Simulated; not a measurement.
Values are calculated unless marked as measured or tabulated.
The bismuth ion Bi77+, 6 electrons, occupied as [He] 2s2 2p2.

Level of theory: Dirac Kohn-Sham, PBEsol, spin-unpolarised, spherical densities, point nucleus; open shells fill j = l - 1/2 first (a radial shooting solver on a logarithmic mesh with Libxc functionals).

Energy parts (hartree):
total: -11283.8674
kinetic: 14364.6391
electron-nucleus: -25972.2384
Hartree: 427.8753
exchange-correlation: -104.1434

Orbitals (lengths in bohr, moments of r in powers of bohr):
orbital,occ.,eigenvalue (hartree),<r>
1s1/2,2,-3664.350,0.01575
2s1/2,2,-896.2668,0.06375
2p1/2,2,-882.7968,0.05194
2p3/2,0,-790.4572,0.06035
3s1/2,0,-379.1597,0.1513
3p1/2,0,-374.8242,0.1402
3p3/2,0,-348.1047,0.1523

The highest occupied level is 2p1/2 at -24022 eV. Summed over all electrons, <r^2> = 0.01715 bohr^2, which gives a Langevin (diamagnetic) susceptibility term of -0.0136 x 10^-6 cm^3/mol. The density falls to 0.001 e/bohr^3 at r = 0.26 bohr.

Timing: the run behind this needed 0.05 s (wall time) on one thread (processor not recorded).
